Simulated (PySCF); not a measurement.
PySCF was given this input:
```python
from pyscf import gto, scf, cc

mol = gto.M(
    atom='''
C    -2.55992014   -0.06325843   -0.90598104
O    -1.33245146   -0.74520567   -0.97831893
C    -0.27054711   -0.25461167   -0.27213638
C     0.91374126   -0.98457946   -0.39316129
C     2.05723722   -0.57915270    0.27987066
C     1.96833945    0.54532303    1.04998010
C     0.84048150    1.29138561    1.20143484
C    -0.30987339    0.88386454    0.52460604
H    -3.24617313   -0.62589548   -1.53707612
H    -2.94847022   -0.03967976    0.11760281
H    -2.47595001    0.95986048   -1.28733095
H     0.91863447   -1.86461753   -1.01761871
H     2.97291804   -1.14252228    0.18703150
H     0.81367348    2.17490708    1.82099995
H    -1.21177379    1.46576733    0.63526541
''',
    basis='sto-3g',
    spin=1,
    verbose=3,
)

mf = scf.UHF(mol)
mf.kernel()

mycc = cc.CCSD(mf, frozen=8)
mycc.kernel()
et = mycc.ccsd_t()
print('E(CCSD(T)) = %.10f' % (mycc.e_tot + et))
```

Question: Predict the MP2 correlation energy from PySCF with CCSD(T)/STO-3G.

Answer: -0.4094 Eh

Question: Estimate the total energy that CCSD(T)/STO-3G returns for this input.

Answer: -340.1720 Eh

Question: Estimate the nuclear repulsion energy that CCSD(T)/STO-3G returns for this input.

Answer: 336.8849 Eh

Question: Estimate the SCF-reference Mulliken (on the basis functions themselves) charges in atom order that CCSD(T)/STO-3G returns for this input.

Answer: C1 -0.05, O2 -0.25, C3 0.13, C4 -0.07, C5 -0.08, C6 0.02, C7 -0.08, C8 -0.09, H9 0.08, H10 0.06, H11 0.06, H12 0.07, H13 0.07, H14 0.07, H15 0.06

Question: Predict the SCF-reference dipole moment from CCSD(T)/STO-3G.

Answer: 1.17 D

Question: Predict the number of basis functions from CCSD(T)/STO-3G.

Answer: 47

These values belong to the state on which the SCF converged, which isn't shown to be the lowest.
